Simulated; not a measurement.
```yaml
crystal:
  periodic: [false, false, false]
  atoms:
    - {symbol: C, position_ang: [-0.535834, -1.145821, 0.980874]}
    - {symbol: C, position_ang: [0.836068, -0.929293, 0.999802]}
    - {symbol: C, position_ang: [1.578351, -0.012866, 0.265984]}
    - {symbol: C, position_ang: [1.132116, 0.913181, -0.668173]}
    - {symbol: C, position_ang: [-0.166600, 1.151532, -1.099264]}
    - {symbol: C, position_ang: [-1.339895, 0.522828, -0.702492]}
    - {symbol: C, position_ang: [-1.504217, -0.499511, 0.223338]}
    - {symbol: H, position_ang: [-0.899275, -1.923035, 1.646131]}
    - {symbol: H, position_ang: [1.403139, -1.559684, 1.677857]}
    - {symbol: H, position_ang: [2.648914, -0.021548, 0.446373]}
    - {symbol: H, position_ang: [1.900009, 1.532595, -1.121362]}
    - {symbol: H, position_ang: [-0.279559, 1.932540, -1.844912]}
    - {symbol: H, position_ang: [-2.248707, 0.877365, -1.179019]}
    - {symbol: H, position_ang: [-2.524510, -0.838292, 0.374843]}
basis:
  gaussian: {orbitals: cc-pVTZ-DK}
total_charge: 1
hamiltonian: {xc: {name: B2PLYP}}
```

```sh
$ dft run in.yaml --threads 2 --pin off --events-out ev --progress --plain --max-ram 32768MiB --backend cuda --devices 0, --max-vram 18GiB
```

It prints (some lines left out):

```
Functional definition: B2PLYP
1778 factors; integrals over basis functions are off by at most 7.2e-4 eV
mean field evaluation 1: about -7346.5659 eV, gradient 5.6e1 eV
mean field evaluation 2: about -7346.8673 eV, gradient 5.5e1 eV
mean field evaluation 4: about -7354.2417 eV, gradient 3.9e0 eV
mean field evaluation 8: about -7354.2826 eV, gradient 3.8e-2 eV
mean field evaluation 16: about -7354.2827 eV, gradient 5.6e-6 eV
mean field -7354.28265749 eV, -270.2649027508 hartree, gradient 2.1e-6 eV, S^2 0.000000; 0 other end points of the search recorded, 0 dependent functions left out
7 core orbitals not correlated: weight in the atoms' cores, before any rotation towards them, 1.000 or more for the frozen orbitals, at most 0.000 for the correlated occupied ones
reference -7354.28283070 eV, -270.2649091162 hartree; 17, 17 occupied and 284, 284 virtual orbitals, 1778 factors
second order -35.80346691 eV of doubles, -0.00000000 eV of singles
Total energy: -7363.94976676 eV, -270.6201624641 hartree
Relativity: scalar
```

It took 3.9 s on 2 threads of an AMD EPYC 7R13 on a shared host and a share of an NVIDIA H100 80 GB, with 1.4 GiB of host memory at the peak.
